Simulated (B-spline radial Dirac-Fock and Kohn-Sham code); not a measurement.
## Magnetic form factor of the 5f shell of Am

System: atomic americium, configuration [Rn] 5f6 7s2 7p1 (not the ground configuration).

Method: configuration-average Dirac-Fock orbitals. Computed with a B-spline atomic structure program. ⟨j_K⟩ is the integral of the 5f radial density with the spherical Bessel function j_K(4πsr), s = sin θ/λ.

| s (Å⁻¹) | ⟨j0⟩ | ⟨j2⟩ | ⟨j4⟩ | ⟨j6⟩ |
| --- | --- | --- | --- | --- |
| 0 | 1.0000 | 0.0000 | 0.0000 | 0.0000 |
| 0.05 | 0.9663 | 0.0134 | 0.0001 | 0.0000 |
| 0.1 | 0.8731 | 0.0490 | 0.0013 | 0.0000 |
| 0.15 | 0.7406 | 0.0959 | 0.0055 | 0.0003 |
| 0.2 | 0.5921 | 0.1422 | 0.0140 | 0.0011 |
| 0.25 | 0.4471 | 0.1793 | 0.0267 | 0.0031 |
| 0.3 | 0.3184 | 0.2031 | 0.0420 | 0.0066 |
| 0.35 | 0.2119 | 0.2129 | 0.0582 | 0.0116 |
| 0.4 | 0.1291 | 0.2105 | 0.0734 | 0.0179 |
| 0.45 | 0.0682 | 0.1988 | 0.0864 | 0.0250 |
| 0.5 | 0.0262 | 0.1807 | 0.0964 | 0.0325 |
| 0.6 | -0.0158 | 0.1355 | 0.1064 | 0.0467 |
| 0.7 | -0.0230 | 0.0904 | 0.1044 | 0.0577 |
| 0.8 | -0.0145 | 0.0533 | 0.0940 | 0.0642 |
| 0.9 | -0.0015 | 0.0265 | 0.0789 | 0.0661 |
| 1 | 0.0102 | 0.0093 | 0.0624 | 0.0642 |
| 1.1 | 0.0184 | -0.0001 | 0.0466 | 0.0594 |
| 1.2 | 0.0228 | -0.0039 | 0.0328 | 0.0527 |
| 1.4 | 0.0230 | -0.0023 | 0.0129 | 0.0374 |
| 1.6 | 0.0172 | 0.0033 | 0.0025 | 0.0233 |

Radial moments of the shell: ⟨r²⟩ = 1.870, ⟨r⁴⟩ = 7.235, ⟨r⁶⟩ = 54.95 in powers of bohr.
